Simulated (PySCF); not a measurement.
C2H2Cl2, SMILES C(/Cl)=C\Cl (connectivity only; charge and spin as stated), charge +1, multiplicity 2. Atoms are numbered in the order given.

```xyz
6

Cl    -0.0561     2.0990     0.0000
C      0.4625     0.5263     0.0000
C     -0.4625    -0.5263     0.0000
Cl     0.0561    -2.0990     0.0000
H      1.5472     0.3494     0.0000
H     -1.5472    -0.3494     0.0000
```
Charge +1, spin multiplicity 2.

Coordinates come from a r2SCAN-D4/def2-SVP optimisation. The multiplicity is an assumed one; other spin states were not compared.

The numbers are results of PBE/pcH-1 (PySCF), not measurements.

Unrestricted Kohn–Sham, ⟨S²⟩ = 0.751. Hyperfine tensors hold the contact and dipolar terms, without spin-orbit corrections.

Computed hyperfine couplings:
```json
[
 {"nucleus": "35Cl no. 1", "A(iso) (MHz)": "2.2", "A(iso) (G)": "0.8", "dipolar principal values (MHz)": "-48.3, -46.4, 94.6"},
 {"nucleus": "13C no. 2", "A(iso) (MHz)": "11.6", "A(iso) (G)": "4.2", "dipolar principal values (MHz)": "-27.6, -25.0, 52.6"},
 {"nucleus": "13C no. 3", "A(iso) (MHz)": "11.6", "A(iso) (G)": "4.2", "dipolar principal values (MHz)": "-27.6, -25.0, 52.6"},
 {"nucleus": "35Cl no. 4", "A(iso) (MHz)": "2.2", "A(iso) (G)": "0.8", "dipolar principal values (MHz)": "-48.3, -46.4, 94.6"},
 {"nucleus": "1H no. 5", "A(iso) (MHz)": "-21.4", "A(iso) (G)": "-7.6", "dipolar principal values (MHz)": "-10.5, -4.3, 14.9"},
 {"nucleus": "1H no. 6", "A(iso) (MHz)": "-21.4", "A(iso) (G)": "-7.6", "dipolar principal values (MHz)": "-10.5, -4.3, 14.9"}
]
```

**Question.** And the g tensor (effective nuclear charges for spin-orbit coupling, GIAO)? (Estimate from the structure and the level; the computed values follow.)

**Answer.** principal values 2.0018, 2.0157, 2.0456; isotropic 2.0210.
